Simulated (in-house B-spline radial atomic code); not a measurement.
Whole-atom quantities along the 53-electron series, configuration [Kr] 4d10 4f7. Computed with a radial B-spline atomic code at the basis-set limit: non-relativistic Hartree-Fock, average of the configuration, point nuclei.

This level leaves out relativity, spin-orbit splitting included, which matters for heavy ions.

```json
{"ion": "Er15+", "Z": "68", "E/Z² (Eh)": "-2.6871", "Σ<r²> (bohr²)": "10.208", "n(0)/Z³ (bohr⁻³)": "0.71303", "Lamb diamagnetic shielding (ppm)": "7545.9", "repulsion over attraction": "0.14034"}
{"ion": "Tm16+", "Z": "69", "E/Z² (Eh)": "-2.6999", "Σ<r²> (bohr²)": "9.6225", "n(0)/Z³ (bohr⁻³)": "0.71346", "Lamb diamagnetic shielding (ppm)": "7681.01", "repulsion over attraction": "0.13897"}
{"ion": "Yb17+", "Z": "70", "E/Z² (Eh)": "-2.7124", "Σ<r²> (bohr²)": "9.0928", "n(0)/Z³ (bohr⁻³)": "0.71387", "Lamb diamagnetic shielding (ppm)": "7816.05", "repulsion over attraction": "0.13761"}
{"ion": "Lu18+", "Z": "71", "E/Z² (Eh)": "-2.7246", "Σ<r²> (bohr²)": "8.6112", "n(0)/Z³ (bohr⁻³)": "0.71428", "Lamb diamagnetic shielding (ppm)": "7951.01", "repulsion over attraction": "0.13626"}
{"ion": "Hf19+", "Z": "72", "E/Z² (Eh)": "-2.7366", "Σ<r²> (bohr²)": "8.1711", "n(0)/Z³ (bohr⁻³)": "0.71467", "Lamb diamagnetic shielding (ppm)": "8085.92", "repulsion over attraction": "0.13492"}
{"ion": "Ta20+", "Z": "73", "E/Z² (Eh)": "-2.7483", "Σ<r²> (bohr²)": "7.7674", "n(0)/Z³ (bohr⁻³)": "0.71506", "Lamb diamagnetic shielding (ppm)": "8220.78", "repulsion over attraction": "0.13359"}
{"ion": "W21+", "Z": "74", "E/Z² (Eh)": "-2.7598", "Σ<r²> (bohr²)": "7.3957", "n(0)/Z³ (bohr⁻³)": "0.71544", "Lamb diamagnetic shielding (ppm)": "8355.59", "repulsion over attraction": "0.13228"}
{"ion": "Re22+", "Z": "75", "E/Z² (Eh)": "-2.7711", "Σ<r²> (bohr²)": "7.0523", "n(0)/Z³ (bohr⁻³)": "0.71581", "Lamb diamagnetic shielding (ppm)": "8490.36", "repulsion over attraction": "0.13099"}
{"ion": "Os23+", "Z": "76", "E/Z² (Eh)": "-2.7821", "Σ<r²> (bohr²)": "6.7342", "n(0)/Z³ (bohr⁻³)": "0.71618", "Lamb diamagnetic shielding (ppm)": "8625.09", "repulsion over attraction": "0.12971"}
{"ion": "Ir24+", "Z": "77", "E/Z² (Eh)": "?", "Σ<r²> (bohr²)": "?", "n(0)/Z³ (bohr⁻³)": "?", "Lamb diamagnetic shielding (ppm)": "?", "repulsion over attraction": "?"}
{"ion": "Pt25+", "Z": "78", "E/Z² (Eh)": "-2.8035", "Σ<r²> (bohr²)": "6.1635", "n(0)/Z³ (bohr⁻³)": "0.71688", "Lamb diamagnetic shielding (ppm)": "8894.46", "repulsion over attraction": "0.1272"}
{"ion": "Au26+", "Z": "79", "E/Z² (Eh)": "-2.8139", "Σ<r²> (bohr²)": "5.9067", "n(0)/Z³ (bohr⁻³)": "0.71723", "Lamb diamagnetic shielding (ppm)": "9029.11", "repulsion over attraction": "0.12597"}
{"ion": "Hg27+", "Z": "80", "E/Z² (Eh)": "-2.824", "Σ<r²> (bohr²)": "5.6666", "n(0)/Z³ (bohr⁻³)": "0.71756", "Lamb diamagnetic shielding (ppm)": "9163.72", "repulsion over attraction": "0.12476"}
{"ion": "Tl28+", "Z": "81", "E/Z² (Eh)": "-2.834", "Σ<r²> (bohr²)": "5.4417", "n(0)/Z³ (bohr⁻³)": "0.71789", "Lamb diamagnetic shielding (ppm)": "9298.32", "repulsion over attraction": "0.12356"}
{"ion": "Pb29+", "Z": "82", "E/Z² (Eh)": "?", "Σ<r²> (bohr²)": "?", "n(0)/Z³ (bohr⁻³)": "?", "Lamb diamagnetic shielding (ppm)": "?", "repulsion over attraction": "?"}
{"ion": "Bi30+", "Z": "83", "E/Z² (Eh)": "?", "Σ<r²> (bohr²)": "?", "n(0)/Z³ (bohr⁻³)": "?", "Lamb diamagnetic shielding (ppm)": "?", "repulsion over attraction": "?"}
{"ion": "Po31+", "Z": "84", "E/Z² (Eh)": "-2.8627", "Σ<r²> (bohr²)": "4.8452", "n(0)/Z³ (bohr⁻³)": "0.71885", "Lamb diamagnetic shielding (ppm)": "9701.99", "repulsion over attraction": "0.12009"}
{"ion": "At32+", "Z": "85", "E/Z² (Eh)": "-2.872", "Σ<r²> (bohr²)": "4.669", "n(0)/Z³ (bohr⁻³)": "0.71915", "Lamb diamagnetic shielding (ppm)": "9836.51", "repulsion over attraction": "0.11896"}
{"ion": "Rn33+", "Z": "86", "E/Z² (Eh)": "-2.881", "Σ<r²> (bohr²)": "4.5027", "n(0)/Z³ (bohr⁻³)": "0.71945", "Lamb diamagnetic shielding (ppm)": "9971.02", "repulsion over attraction": "0.11785"}
{"ion": "Fr34+", "Z": "87", "E/Z² (Eh)": "-2.8899", "Σ<r²> (bohr²)": "4.3454", "n(0)/Z³ (bohr⁻³)": "0.71974", "Lamb diamagnetic shielding (ppm)": "10105.5", "repulsion over attraction": "0.11676"}
```

Q: Fill in the row of Ir24+.

A: E/Z² (Eh): -2.7929; Σ<r²> (bohr²): 6.4387; n(0)/Z³ (bohr⁻³): 0.71653; Lamb diamagnetic shielding (ppm): 8759.79; repulsion over attraction: 0.12845.

Q: Fill in the row of Pb29+.

A: E/Z² (Eh): -2.8438; Σ<r²> (bohr²): 5.2305; n(0)/Z³ (bohr⁻³): 0.71822; Lamb diamagnetic shielding (ppm): 9432.89; repulsion over attraction: 0.12239.

Q: Fill in the row of Bi30+.

A: E/Z² (Eh): -2.8533; Σ<r²> (bohr²): 5.0321; n(0)/Z³ (bohr⁻³): 0.71853; Lamb diamagnetic shielding (ppm): 9567.45; repulsion over attraction: 0.12123.

Q: With what power of Z does the column «Σ<r²> (bohr²)» change over this range?

A: A fit of the logarithm of its size against log Z from Z = 68 to 87 has slope -3.44. Unscreened non-relativistic hydrogenic orbitals would give -2.

Timing: 20 timed runs behind this needed 0.06 to 0.29 s of wall time each (median 0.09 s), on one thread (processor not recorded).
